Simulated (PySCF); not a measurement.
Excitations are Tamm–Dancoff values on a coarser integration grid. The basis has no diffuse functions, so Rydberg states are missing or too high.

# CH₂NO (charge 1, multiplicity 1)

Method: PySCF 2.14.0 with B3LYP-D3(BJ)/def2-TZVP // M06-2X/def2-TZVP. In this run the bonds changed from the drawn structure N=C[O+].

* **HOMO**: -16.97 eV
* **LUMO**: -8.78 eV
* **HOMO–LUMO gap**: 8.19 eV
* **S1 excitation (TDA)**: 6.28 eV
* **S1 oscillator strength**: 0.000
* **T1 excitation (TDA)**: 5.96 eV
* **S1–T1 gap (TDA)**: 0.32 eV
* **vertical ionisation energy (Delta-SCF)**: 20.19 eV
* **total energy**: -4599.97 eV
* **cost**: very roughly 60 core-seconds

```xyz
5

N      0.4627     0.2322    -0.0887
C     -0.6514    -0.3330     0.1267
O     -1.6351    -0.8320     0.3165
H      1.2746    -0.3224    -0.3643
H      0.5531     1.2441     0.0140
```
Charge +1, spin multiplicity 1.
